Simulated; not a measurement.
Kinetic energies: the exact non-interacting value of the Kohn-Sham orbitals and orbital-free approximations, as 100 (|E| - |E exact|)/|E exact|, negative where the magnitude is too small. Species: Mt4+ [Rn] 5f14 6d5; Zr4+ [Kr]; Ho21+ [Kr] 4d10; Ba [Xe] 6s2. Method: non-relativistic Kohn-Sham, exchange-only LDA, spin-polarised, spherical densities, point nucleus; computed with a radial shooting solver on a logarithmic mesh with Libxc functionals. Every spin shell is full or empty, so the densities are truly spherical. Functionals are evaluated on that one density, not self-consistently.

| functional | Mt4+ | Zr4+ | Ho21+ | Ba |
|---|---|---|---|---|
| exact (hartree) | 38362.3 | 3530.38 | 11889.6 | 7874.73 |
| Thomas-Fermi | -4.17 | -5.67 | -5.00 | -5.16 |
| von Weizsacker | -68.12 | -55.23 | -61.61 | -59.98 |
| TF + vW | +27.71 | +39.10 | +33.39 | +34.86 |
| TF + vW/9 | -0.62 | -0.70 | -0.73 | -0.71 |
| TF + vW/5 | +2.21 | +3.28 | +2.68 | +2.85 |
| LC94 | +0.04 | +0.06 | -0.01 | +0.03 |
| APBEK | +0.05 | +0.13 | +0.02 | +0.08 |
| revAPBEK | +0.17 | +0.33 | +0.18 | +0.24 |
| Perdew 92 | -0.62 | -0.69 | -0.72 | -0.70 |
| Thakkar | -0.86 | -0.50 | -0.74 | -0.65 |
| Pearson | -0.75 | -1.00 | -0.94 | -0.92 |
| LKT | +14.17 | +20.93 | +17.47 | +18.31 |
| PG1 | +11.01 | +16.51 | +13.68 | +14.35 |
| DePristo-Kress | -0.20 | -0.06 | -0.20 | -0.15 |
| Ernzerhof | -0.45 | -0.37 | -0.47 | -0.45 |

Time and hardware: 4 timed runs behind this needed 0.4 to 0.76 s of wall time each, on one thread (processor not recorded).
